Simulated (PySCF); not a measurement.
Intended: Cl$_{4}$V, doublet, geometry from GFN2-xTB (such geometries of metal compounds can be far from the true shape), TPSS/3-21G (PySCF).

The PySCF input:
```python
from pyscf import gto, scf, dft

mol = gto.Mole()
mol.atom = '''
    V     0.00000000    0.00000000    0.00000000
    Cl    1.68640898   -0.39049992   -1.07430154
    Cl    0.63181644    0.30687967    1.91238648
    Cl   -0.90946576    1.55036739   -0.95907361
    Cl   -1.40875965   -1.46674714    0.12098867
'''
mol.basis = '3-21g'
mol.spin = 1
mol.verbose = 3
mol.build()

mf = dft.UKS(mol)
mf.xc = 'tpss'
mf.grids.level = 0
mf.kernel()
```

It wrote (shortened):

```
converged SCF energy = -2771.38765834362  <S^2> = 0.75693507  2S+1 = 2.0069231
```

Q: Find the mistake and give the fix.

A: grids.level = 0 is too coarse. The run ends without an error, but with the wrong result: -2771.38766 Eh against -2771.63140 Eh for the correct input (152.9 kcal/mol). Signs: electrons on the grid 90.990 in place of 91.000. Mend: leave the default.
```diff
 mf.xc = 'tpss'
-mf.grids.level = 0
 mf.kernel()
```
